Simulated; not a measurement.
Polarisabilities and homonuclear dispersion coefficients (atomic units). Method: scalar-relativistic Kohn-Sham, LB94 model potential, spin-polarised, spherical densities, finite nucleus; open shells are filled with parallel spins first (spin-orbit coupling, left out, can overturn this in heavy ions); Fermi nuclear charge, rms radius of each element as measured or else 0.836 A^(1/3) + 0.57 fm; computed with a radial shooting solver on a logarithmic mesh with Libxc functionals. Response by self-consistent Sternheimer equations with the Hartree and adiabatic LDA kernel, the relativistic mass of each level held fixed and spin-orbit coupling left out. For heavy and open-shell atoms this level of theory can miss by tens of per cent. "Uncoupled" leaves out the induced potential. Quadrupole and octupole values are given only where no p, d or f shell is open.

| species | configuration | alpha1 (bohr^3) | alpha1, uncoupled | alpha2 (bohr^5) | alpha3 (bohr^7) | C6 | C8 | recommended alpha1 |
|---|---|---|---|---|---|---|---|---|
| Fr3+ | [Hg] 6p4 | 10.70 | 17.62 | - | - | 80.25 | - | - |
| Lr+ | [Rn] 5f14 7s2 | 37.84 | 65.31 | 533.5 | 4224 | 363.2 | 18680 | - |
| Os+ | [Xe] 4f14 5d6 6s1 | 23.67 | 41.19 | - | - | 190.2 | - | - |
| Np+ | [Rn] 5f4 6d1 7s1 | 54.45 | 87.81 | - | - | - | - | - |
| Rb+ | [Kr] | 9.321 | 14.67 | 36.85 | 311.7 | 56.51 | 1229 | - |
| Cd3+ | [Kr] 4d9 | 3.753 | 5.663 | - | - | 16.94 | - | - |
| Pt | [Xe] 4f14 5d9 6s1 | 30.89 | 58.34 | - | - | 283.2 | - | 48 +/- 4 |
| W | [Xe] 4f14 5d4 6s2 | 54.81 | 110.8 | - | - | 623.6 | - | 68 +/- 15 |
| V | [Ar] 3d3 4s2 | 69.60 | 126.5 | - | - | 664.8 | - | 87 +/- 10 |

Recommended values: Schwerdtfeger and Nagle, table of static dipole polarisabilities (2023 update), measured or computed.

Cost: 9 timed runs behind this took 1.5 to 9.2 s of wall time each (median 3.8 s), on one thread (processor not recorded).
